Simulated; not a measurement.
GeC₅. Total charge 0; singlet. Geometry PBE-D4/def2-SVP.

```xyz
6

Ge   -1.304   -0.805    1.063
C     0.091    0.856    0.910
C    -0.605   -0.275   -0.739
C     0.880   -0.284   -1.110
C     0.261    0.949   -0.485
C     0.676   -0.441    0.360
```

The restricted singlet is unstable towards broken spin symmetry in Hartree–Fock (as tested in another run); at PBE-D4/def2-TZVP, BLYP-D4/def2-TZVP, r2SCAN-D4/def2-TZVP, PBE0-D4/def2-TZVP this wasn't settled. Another isomer (singlet) lies 1.81 eV lower at PBE0-D4/def2-TZVP; other spin states weren't run for this one.

Question: Estimate the orbital energies around the gap (eV) with PBE-D4/def2-TZVP, BLYP-D4/def2-TZVP, r2SCAN-D4/def2-TZVP, PBE0-D4/def2-TZVP.

Answer: 
```tsv
orbital	PBE-D4/def2-TZVP	BLYP-D4/def2-TZVP	r2SCAN-D4/def2-TZVP	PBE0-D4/def2-TZVP
HOMO−9	-16.32	-16.06	-17.07	-18.41
HOMO−8	-15.39	-15.12	-16.16	-17.48
HOMO−7	-11.29	-11.10	-11.71	-12.79
HOMO−6	-10.88	-10.67	-11.28	-12.32
HOMO−5	-10.15	-9.93	-10.58	-11.59
HOMO−4	-8.90	-8.70	-9.27	-10.18
HOMO−3	-8.38	-8.19	-8.69	-9.54
HOMO−2	-7.88	-7.68	-8.16	-9.01
HOMO−1	-7.09	-6.92	-7.34	-8.17
HOMO	-6.41	-6.27	-6.67	-7.57
LUMO	-3.98	-3.84	-3.96	-3.24
LUMO+1	-3.23	-3.10	-3.12	-2.40
LUMO+2	-2.59	-2.45	-2.43	-1.64
LUMO+3	-1.98	-1.89	-1.75	-1.08
LUMO+4	-0.29	-0.21	0.11	0.73
LUMO+5	0.31	0.38	0.78	1.22
```

Wall times with 6 atoms in the input: BLYP-D4/def2-TZVP single point, 2.2 s; PBE-D4/def2-TZVP single point, 2.4 s; PBE0-D4/def2-TZVP single point, 3 s; r2SCAN-D4/def2-TZVP single point, 4.5 s. They ran on 4 threads of Arm Neoverse V1. Each time covers all that its run computed. The hosts were shared, and the program was a development build.
